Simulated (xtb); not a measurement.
xtb input (GFN2-xTB):

```bash
xtb mol.xyz --gfn 2 --sp --chrg 1 --uhf 2
```
mol.xyz:
```
1

Br     0.00000000     0.00000000     0.00000000
```

Output:

```
-----------------------------------------------------------
     |                   =====================                   |
     |                           x T B                           |
     |                   =====================                   |
     |                         S. Grimme                         |
     |          Mulliken Center for Theoretical Chemistry        |
     |                    University of Bonn                     |
      -----------------------------------------------------------

   xtb is free software: you can redistribute it and/or modify it under
   the terms of the GNU Lesser General Public License as published by
   the Free Software Foundation, either version 3 of the License, or
   (at your option) any later version.

   xtb is distributed in the hope that it will be useful,
   but WITHOUT ANY WARRANTY; without even the implied warranty of
   MERCHANTABILITY or FITNESS FOR A PARTICULAR PURPOSE.  See the
   GNU Lesser General Public License for more details.

   Cite this work as:
   * C. Bannwarth, E. Caldeweyher, S. Ehlert, A. Hansen, P. Pracht,
     J. Seibert, S. Spicher, S. Grimme, WIREs Comput. Mol. Sci., 2020, 11,
     e01493. DOI: 10.1002/wcms.1493

   for GFN2-xTB:
   * C. Bannwarth, S. Ehlert and S. Grimme., J. Chem. Theory Comput., 2019,
     15, 1652-1671. DOI: 10.1021/acs.jctc.8b01176
   for GFN1-xTB:
   * S. Grimme, C. Bannwarth, P. Shushkov, J. Chem. Theory Comput., 2017,
     13, 1989-2009. DOI: 10.1021/acs.jctc.7b00118
   for GFN0-xTB:
   * P. Pracht, E. Caldeweyher, S. Ehlert, S. Grimme, ChemRxiv, 2019, preprint.
     DOI: 10.26434/chemrxiv.8326202.v1
   for GFN-FF:
   * S. Spicher and S. Grimme, Angew. Chem. Int. Ed., 2020, 59, 15665-15673.
     DOI: 10.1002/anie.202004239

   for ALPB and GBSA implicit solvation:
   * S. Ehlert, M. Stahn, S. Spicher, S. Grimme, J. Chem. Theory Comput.,
     2021, 17, 4250-4261. DOI: 10.1021/acs.jctc.1c00471

   for ddCOSMO and CPCM-X implicit solvation:
   * M. Stahn, S. Ehlert, S. Grimme, J. Phys. Chem. A,
     2023, XX, XXXX-XXXX. DOI: 10.1021/acs.jpca.3c04382

   for DFT-D4:
   * E. Caldeweyher, C. Bannwarth and S. Grimme, J. Chem. Phys., 2017,
     147, 034112. DOI: 10.1063/1.4993215
   * E. Caldeweyher, S. Ehlert, A. Hansen, H. Neugebauer, S. Spicher,
     C. Bannwarth and S. Grimme, J. Chem. Phys., 2019, 150, 154122.
     DOI: 10.1063/1.5090222
   * E. Caldeweyher, J.-M. Mewes, S. Ehlert and S. Grimme, Phys. Chem. Chem. Phys.
     2020, 22, 8499-8512. DOI: 10.1039/D0CP00502A

   for sTDA-xTB:
   * S. Grimme and C. Bannwarth, J. Chem. Phys., 2016, 145, 054103.
     DOI: 10.1063/1.4959605

   in the mass-spec context:
   * V. Asgeirsson, C. Bauer and S. Grimme, Chem. Sci., 2017, 8, 4879.
[...]
  33     -3.3654504  0.222045E-14  0.150E-03   14.83      14.8  T
  34     -3.3654504 -0.177636E-14  0.116E-03   14.83      14.8  T
  35     -3.3654504  0.888178E-15  0.925E-04   14.83      14.8  T
  36     -3.3654504 -0.133227E-14  0.712E-04   14.83      14.8  T

   *** convergence criteria satisfied after 36 iterations ***

         #    Occupation            Energy/Eh            Energy/eV
      -------------------------------------------------------------
         1        2.0000           -1.1959003             -32.5421
         2        1.3333           -0.9248038             -25.1652
         3        1.3333           -0.9248038             -25.1652
         4        1.3333           -0.9248038             -25.1652 (HOMO)
         5                         -0.3797019             -10.3322 (LUMO)
         6                         -0.3797019             -10.3322
         7                         -0.3797019             -10.3322
         8                         -0.3797019             -10.3322
         9                         -0.3797019             -10.3322
      -------------------------------------------------------------
                  HL-Gap            0.5451018 Eh           14.8330 eV
             Fermi-level           -0.7888576 Eh          -21.4659 eV

 transition dipole moment (au) for excitation:           3           4
     X       Y       Z
   0.0000  -0.0000   0.0000  total (au/Debye):    0.000   0.000
 dE (eV)             :    0.000
 oscillator strength :  0.50453E-47

 SCC (total)                   0 d,  0 h,  0 min,  0.004 sec
 SCC setup                      ...        0 min,  0.000 sec (  5.052%)
 Dispersion                     ...        0 min,  0.000 sec (  0.615%)
 classical contributions        ...        0 min,  0.000 sec (  0.188%)
 integral evaluation            ...        0 min,  0.000 sec (  7.024%)
 iterations                     ...        0 min,  0.003 sec ( 70.979%)
 molecular gradient             ...        0 min,  0.000 sec (  1.830%)
 printout                       ...        0 min,  0.001 sec ( 13.937%)

         :::::::::::::::::::::::::::::::::::::::::::::::::::::
         ::                     SUMMARY                     ::
         :::::::::::::::::::::::::::::::::::::::::::::::::::::
         :: total energy              -3.365450441170 Eh    ::
         :: gradient norm              0.000000000000 Eh/a0 ::
         :: HOMO-LUMO gap             14.832976240989 eV    ::
         ::.................................................::
         :: SCC energy                -3.365450441170 Eh    ::
         :: -> isotropic ES            0.220258160742 Eh    ::
         :: -> anisotropic ES          0.000000000000 Eh    ::
         :: -> anisotropic XC          0.000000000000 Eh    ::
         :: -> dispersion              0.000000000000 Eh    ::
         :: repulsion energy           0.000000000000 Eh    ::
         :: add. restraining           0.000000000000 Eh    ::
         :: total charge               1.000000000000 e     ::
Note: The following floating-point exceptions are signalling: IEEE_DENORMAL
normal termination of xtb
         :::::::::::::::::::::::::::::::::::::::::::::::::::::

           -------------------------------------------------
          |                Property Printout                |
           -------------------------------------------------

    * Orbital Energies and Occupations

         #    Occupation            Energy/Eh            Energy/eV
      -------------------------------------------------------------
         1        2.0000           -1.1959003             -32.5421
         2        1.3333           -0.9248038             -25.1652
         3        1.3333           -0.9248038             -25.1652
         4        1.3333           -0.9248038             -25.1652 (HOMO)
         5                         -0.3797019             -10.3322 (LUMO)
         6                         -0.3797019             -10.3322
         7                         -0.3797019             -10.3322
         8                         -0.3797019             -10.3322
         9                         -0.3797019             -10.3322
      -------------------------------------------------------------
                  HL-Gap            0.5451018 Eh           14.8330 eV
             Fermi-level           -0.7888576 Eh          -21.4659 eV

     #   Z          covCN         q      C6AA      α(0)
     1  35 Br       0.000     1.000   144.973    19.349

 Mol. C6AA /au·bohr⁶  :        144.973014
 Mol. C8AA /au·bohr⁸  :       9166.497296
 Mol. α(0) /au        :         19.348646

Wiberg/Mayer (AO) data.
largest (>0.10) Wiberg bond orders for each atom

 ---------------------------------------------------------------------------
     #   Z sym  total        # sym  WBO       # sym  WBO       # sym  WBO
 ---------------------------------------------------------------------------
     1  35 Br   0.000
 ---------------------------------------------------------------------------

molecular dipole:
                 x           y           z       tot (Debye)
 q only:        0.000       0.000       0.000
   full:        0.000      -0.000      -0.000       0.000
molecular quadrupole (traceless):
                xx          xy          yy          xz          yz          zz
 q only:        0.000       0.000       0.000       0.000       0.000       0.000
  q+dip:        0.000       0.000       0.000       0.000       0.000       0.000
   full:        0.000      -0.000      -0.000       0.000       0.000      -0.000

           -------------------------------------------------
          | TOTAL ENERGY               -3.365450441170 Eh   |
          | GRADIENT NORM               0.000000000000 Eh/α |
          | HOMO-LUMO GAP              14.832976240989 eV   |
           -------------------------------------------------

------------------------------------------------------------------------
------------------------------------------------------------------------
 total:
 SCF:
```
